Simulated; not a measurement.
CH3BO, SMILES `B[C]O` (charge 0, multiplicity 1).

Z-matrix (Å, degrees):
```
C
O 1 1.2617
H 2 0.9750 1 112.37
B 1 1.3833 2 174.65 3 179.37
H 4 1.1955 1 117.79 2 91.58
H 4 1.1957 5 124.57 1 -178.01
```
Charge 0, spin multiplicity 1.

Frozen-core energies in 6-31g from the program at a geometry from PBE0-D3(BJ)/def2-TZVP; the HF reference has <S^2> = 0.00 and the T1 diagnostic is 0.025.

```tsv
level	energy (Ha)
HF	-138.98849
MP2	-139.24189
CCSD	-139.26923
CCSD(T)	-139.27749
```

Q: Estimate the energies of CCSDT, CCSDT(Q) and CCSDTQ, and give each level's difference from CCSDTQ.

A: 
```tsv
level	energy (Ha)	difference from CCSDTQ (mHa)
MP2	-139.24189	37.23
CCSD	-139.26923	9.89
CCSD(T)	-139.27749	1.64
CCSDT	-139.27840	0.72
CCSDT(Q)	-139.27921	-0.09
CCSDTQ	-139.27912	0.00
```
